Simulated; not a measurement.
`C=C([SiH3])BC` + `NCS` → `CBSCN` + `C=C[SiH3]`  (ligand exchange at a B–C bond)

Isolated molecules relaxed with PBE0-D4/def2-TZVP; ΔE leaves out vibrations. CCSD(T)/CBS adds triple-zeta CCSD(T) − MP2 to the extrapolated MP2 energy (def2 sets, frozen cores). Functionals use def2-TZVPP. B3LYP here is the variant with VWN-RPA as its local correlation; programs differ in this. Each species was taken in one conformer, which may not be the lowest.

`C=C([SiH3])BC`:

Cartesian coordinates in Å:
```
C -1.518 0.907 -1.109
C -0.471 0.349 -0.479
Si 1.179 0.230 -1.348
B -0.692 -0.174 0.966
C 0.398 -0.869 1.834
H -1.463 1.304 -2.121
H -2.487 0.986 -0.619
H 1.072 0.795 -2.721
H 1.625 -1.188 -1.444
H 2.227 0.977 -0.600
H -1.802 -0.053 1.420
H 1.421 -0.810 1.456
H 0.379 -0.519 2.870
H 0.132 -1.935 1.894
```

`NCS`:

```xyz
8

N    -0.298    0.782    0.772
C    -0.126   -0.481    0.092
S    -0.503   -0.380   -1.676
H    -0.150    0.670    1.768
H     0.365    1.468    0.434
H    -0.852   -1.194    0.490
H     0.866   -0.939    0.188
H     0.699    0.073   -2.068
```

`CBSCN`:

```xyz
13

C     0.411    2.465    0.052
B     0.200    0.939    0.299
S     0.876   -0.272   -0.800
C     0.288   -1.871   -0.068
N    -1.090   -2.191   -0.239
H     0.999    2.709   -0.835
H     0.895    2.918    0.925
H    -0.562    2.963   -0.030
H    -0.429    0.545    1.244
H     0.533   -1.836    0.992
H     0.910   -2.635   -0.539
H    -1.348   -2.227   -1.217
H    -1.682   -1.508    0.215
```

`C=C[SiH3]`:

Z-matrix (Å, degrees):
```
Si
C 1 1.859
H 1 1.488 2 110.8
H 1 1.487 2 109.0 3 -120.3
H 1 1.488 2 110.8 3 119.3
C 2 1.330 1 123.1 3 120.2
H 2 1.089 1 118.8 3 -59.8
H 6 1.087 2 122.2 1 -180.0
H 6 1.087 2 121.7 1 0.0
```

| level | ΔE (kJ/mol) | difference from CCSD(T)/CBS |
| --- | --- | --- |
| r2SCAN-D4 | -99.6 | -9.4 |
| PBE0-D4 | -94.3 | -4.1 |
| B3LYP-D4 | -91.9 | -1.7 |
| ωB97X-V | -89.6 | 0.6 |
| B2PLYP | -93.9 | -3.7 |
| PBE | -100.9 | -10.7 |
| PBE0 | -95.9 | -5.7 |
| B3LYP | -94.6 | -4.4 |
| HF/def2-TZVPP | -81.9 | 8.3 |
| MP2/def2-TZVPP | -92.6 | -2.4 |
| SCS-MP2/def2-TZVPP | -89.8 | 0.4 |
| CCSD/def2-TZVPP | -88.5 | 1.7 |
| CCSD(T)/def2-TZVPP | -91.3 | -1.1 |
| HF/def2-QZVPP | -80.5 | 9.7 |
| MP2/CBS(def2) | -91.5 | -1.3 |
| CCSD/CBS(def2) | -87.4 | 2.8 |
| CCSD(T)/CBS | -90.2 | 0 |

Largest T1 diagnostic among the species: 0.013.

From PBE to PBE0 (25 % exact exchange), in def2-TZVPP and without D4, ΔE moves by +5.0 kJ/mol. In def2-TZVPP, CCSD(T) changes the Hartree–Fock value by −9.4 kJ/mol (the triples alone add −2.8 kJ/mol) and MP2 changes it by −10.7 kJ/mol.

CCSD(T)/CBS has its own doubt, a few kJ/mol and more with outer-core shells, so smaller differences from it don't rank the levels.

Wall times of runs on species here (8 to 14 atoms): PBE0-D4/def2-TZVPP single point (4 runs), 1.8 to 6 s each on 2 to 4 threads; B3LYP-D4/def2-TZVPP single point (4 runs), 2.4 to 11 s each on 2 to 4 threads; wB97X-V/def2-TZVPP single point (4 runs), 5.5 to 17 s each on 2 to 4 threads; MP2/def2-QZVPP single point (4 runs), 11 to 55 s each on 2 to 4 threads; PBE0-D4/def2-TZVP vibrational analysis (2 runs), 53 to 65 s each on 2 threads; CCSD(T)/def2-TZVPP single point (4 runs), 19 s to 6 min each on 2 to 4 threads. They ran on Arm Neoverse N1 or Arm Neoverse V2 (where recorded). Some hosts were shared, and the program was a development build.
